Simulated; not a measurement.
Results of a calculation; reference values are marked as such.
Problem. These are the eigenvalues of the occupied orbitals of an atom or ion with whole-number occupations (eV). Level of theory: scalar-relativistic Kohn-Sham, BLYP, spin-polarised, spherical densities, finite nucleus; Fermi nuclear charge, rms radius of each element as measured or else 0.836 A^(1/3) + 0.57 fm (a radial shooting solver on a logarithmic mesh with Libxc functionals).

orbital  eigenvalue
1s down   -109919.1
1s up     -109919.1
2s up     -20385.41
2s down   -20385.38
2p up     -17072.75
2p down   -17072.73
3s up     -5109.140
3s down   -5109.129
3p up     -4183.668
3p down   -4183.656
3d up     -3350.303
3d down   -3350.283
4s up     -1283.957
4s down   -1283.933
4p up     -981.1878
4p down   -981.1657
4d up     -666.2511
4d down   -666.2248
4f up     -329.0388
4f down   -329.0103
5s up     -282.5664
5s down   -282.4831
5p up     -190.2118
5p down   -190.1344
5d up      -90.5516
5d down    -90.4799
6s up      -45.7087
6s down    -45.3831
6p up      -23.3093
6p down    -22.7313
7s up       -4.4496
7s down     -3.9216
6d up       -3.1751

Which element is it, and in what charge state? The configuration may be excited. Open shells, if any, are filled with parallel spins first.

Solution. Z = 90, thorium, charge 0: Th in [Rn] 6d2 7s2. The list shows which subshells hold electrons but not how many an open one holds; the 1s level, -4039.5 hartree, gives Z - s = 89.9 by -(Z - s)^2/2, which with screening and relativity narrows Z to a few neighbours, and the depths of the outer levels then fix element, charge and occupations together.

Timing: the run behind this took 0.28 s on one thread (processor not recorded).
